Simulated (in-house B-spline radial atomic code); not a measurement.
Orbital energies and mean radii along the 52-electron series, configuration [Kr] 4d10 4f6. The effective charge is n√(-2ε), a non-relativistic measure. Computed with a radial B-spline atomic code at the basis-set limit: Dirac-Hartree-Fock, average of the configuration, finite nuclei.

For ions that NIST doesn't list, the configuration is carried over from the isoelectronic series.

| ion | Z | energy of 4p1/2 (Eh) | mean radius of 4p1/2 (bohr) | energy of 4f7/2 (Eh) | mean radius of 4f7/2 (bohr) | energy of 4d3/2 (Eh) | mean radius of 4d3/2 (bohr) | energy of 4d5/2 (Eh) | mean radius of 4d5/2 (bohr) | effective charge of 4p1/2 |
| --- | --- | --- | --- | --- | --- | --- | --- | --- | --- | --- |
| Pa39+ | 91 | -96.677 | 0.31125 | -64.338 | 0.31921 | -78.042 | 0.33201 | -76.276 | 0.34055 | 55.621 |
| U40+ | 92 | -100.78 | 0.30561 | -67.314 | 0.31333 | -81.377 | 0.32632 | -79.503 | 0.33489 | 56.79 |
| Np41+ | 93 | -104.99 | 0.30012 | -70.353 | 0.30768 | -84.78 | 0.32082 | -82.794 | 0.32942 | 57.964 |
| Pu42+ | 94 | -109.31 | 0.29477 | -73.454 | 0.30224 | -88.253 | 0.31549 | -86.149 | 0.32412 | 59.143 |
| Am43+ | 95 | -113.73 | 0.28955 | -76.617 | 0.297 | -91.794 | 0.31032 | -89.568 | 0.31899 | 60.326 |
| Cm44+ | 96 | -118.25 | 0.28447 | -79.843 | 0.29194 | -95.405 | 0.30532 | -93.051 | 0.31402 | 61.515 |
| Bk45+ | 97 | -122.89 | 0.27951 | -83.13 | 0.28707 | -99.086 | 0.30046 | -96.598 | 0.30919 | 62.709 |
| Cf46+ | 98 | -127.63 | 0.27467 | -86.48 | 0.28236 | -102.84 | 0.29575 | -100.21 | 0.30452 | 63.909 |
| Es47+ | 99 | -132.5 | 0.26994 | -89.891 | 0.27782 | -106.66 | 0.29117 | -103.88 | 0.29998 | 65.114 |
| Fm48+ | 100 | -137.47 | 0.26532 | -93.365 | 0.27342 | -110.55 | 0.28672 | -107.62 | 0.29557 | 66.326 |
| Md49+ | 101 | -142.57 | 0.2608 | -96.9 | 0.26917 | -114.51 | 0.2824 | -111.43 | 0.29129 | 67.544 |
| No50+ | 102 | -147.79 | 0.25637 | -100.5 | 0.26505 | -118.54 | 0.27819 | -115.29 | 0.28713 | 68.769 |
| Lr51+ | 103 | -153.13 | 0.25205 | -104.16 | 0.26106 | -122.64 | 0.2741 | -119.23 | 0.28308 | 70.001 |
| Rf52+ | 104 | -158.6 | 0.24781 | -107.88 | 0.2572 | -126.81 | 0.27013 | -123.22 | 0.27915 | 71.24 |
| Db53+ | 105 | -164.2 | 0.24366 | -111.66 | 0.25345 | -131.06 | 0.26625 | -127.28 | 0.27532 | 72.487 |
| Sg54+ | 106 | -169.94 | 0.23958 | -115.51 | 0.24981 | -135.37 | 0.26248 | -131.41 | 0.27159 | 73.742 |
| Bh55+ | 107 | -175.81 | 0.23559 | -119.41 | 0.24628 | -139.76 | 0.2588 | -135.59 | 0.26796 | 75.006 |

**Question.** How does the screening of 4p1/2 change?

**Answer.** Z less the effective charge goes from 35.38 at Z = 91 to 31.99 at Z = 107; as the effective charge is taken from the energy by the non-relativistic formula, relativistic binding enters this too.

Timing: 17 timed runs behind this took 0.59 to 1.9 s of wall time each (median 0.87 s), on one thread (processor not recorded).
